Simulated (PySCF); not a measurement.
B2(mu-H)2(Me)4 (C4H14B2), SMILES CBC.CBC (of the two monomers; the molecule is their bridged dimer), neutral, multiplicity 1.

The structure is a stationary point at B3LYP-D3(BJ)/def2-SVP. The isomer is the one that the SMILES or the coordinates give; other isomers of the formula were not compared.

The numbers are results of B3LYP-D3(BJ)/def2-SVP in PySCF, not measurements.

No scaling factor is applied to the harmonic values.

Computed normal modes with their intensities:
| mode | ν (cm⁻¹) | IR (km/mol) | moving atoms (share of kinetic energy) |
|---|---|---|---|
| 1 | 128 | 0.0 | H 99 % |
| 2 | 130 | 0.0 | H 99 % |
| 3 | 139 | 0.0 | C 63 %, H 37 % |
| 4 | 153 | 1.1 | H 97 % |
| 5 | 172 | 0.0 | H 96 % |
| 6 | 190 | 0.4 | C 63 %, H 33 % |
| 7 | 283 | 0.0 | C 63 %, H 37 % |
| 8 | 325 | 0.0 | H 49 %, B 43 % |
| 9 | 326 | 0.7 | H 45 %, C 35 %, B 20 % |
| 10 | 357 | 0.0 | C 55 %, H 26 %, B 19 % |
| 11 | 426 | 0.0 | B 60 %, H 40 % |
| 12 | 511 | 0.0 | C 53 %, H 25 %, B 22 % |
| 13 | 745 | 0.0 | H 88 %, C 12 % |
| 14 | 787 | 1.1 | H 85 %, C 13 % |
| 15 | 789 | 16.1 | C 46 %, H 38 %, B 17 % |
| 16 | 805 | 0.0 | H 73 %, C 25 % |
| 17 | 824 | 0.0 | H 77 %, C 23 % |
| 18 | 850 | 0.0 | H 51 %, C 33 %, B 16 % |
| 19 | 874 | 0.0 | H 53 %, B 29 %, C 18 % |
| 20 | 928 | 16.6 | H 62 %, C 22 %, B 16 % |
| 21 | 936 | 1.9 | H 81 %, C 14 % |
| 22 | 1027 | 167.5 | H 47 %, B 31 %, C 22 % |
| 23 | 1035 | 0.0 | H 94 % |
| 24 | 1113 | 0.0 | B 58 %, H 29 %, C 13 % |
| 25 | 1136 | 74.2 | B 57 %, H 34 %, C 9 % |
| 26 | 1139 | 0.0 | B 62 %, H 32 % |
| 27 | 1325 | 29.1 | H 76 %, C 24 % |
| 28 | 1334 | 0.0 | H 77 %, C 22 % |
| 29 | 1337 | 90.7 | H 67 %, C 27 % |
| 30 | 1339 | 0.0 | H 60 %, C 29 %, B 11 % |
| 31 | 1431 | 0.0 | H 96 % |
| 32 | 1438 | 0.0 | H 96 % |
| 33 | 1443 | 0.0 | H 96 % |
| 34 | 1443 | 14.6 | H 96 % |
| 35 | 1445 | 3.8 | H 96 % |
| 36 | 1455 | 0.0 | H 96 % |
| 37 | 1459 | 14.5 | H 96 % |
| 38 | 1460 | 0.0 | H 95 % |
| 39 | 1685 | 990.3 | H 95 % |
| 40 | 1739 | 0.0 | H 98 % |
| 41 | 1931 | 26.2 | H 87 %, B 13 % |
| 42 | 2130 | 0.0 | H 99 % |
| 43 | 3022 | 0.0 | H 97 % |
| 44 | 3023 | 12.2 | H 97 % |
| 45 | 3025 | 21.2 | H 97 % |
| 46 | 3027 | 0.0 | H 97 % |
| 47 | 3086 | 0.0 | H 91 %, C 9 % |
| 48 | 3086 | 0.0 | H 91 %, C 9 % |
| 49 | 3091 | 0.0 | H 91 %, C 9 % |
| 50 | 3091 | 54.4 | H 91 %, C 9 % |
| 51 | 3120 | 0.0 | H 91 %, C 9 % |
| 52 | 3120 | 39.5 | H 91 %, C 9 % |
| 53 | 3127 | 0.0 | H 91 %, C 9 % |
| 54 | 3127 | 47.1 | H 91 %, C 9 % |
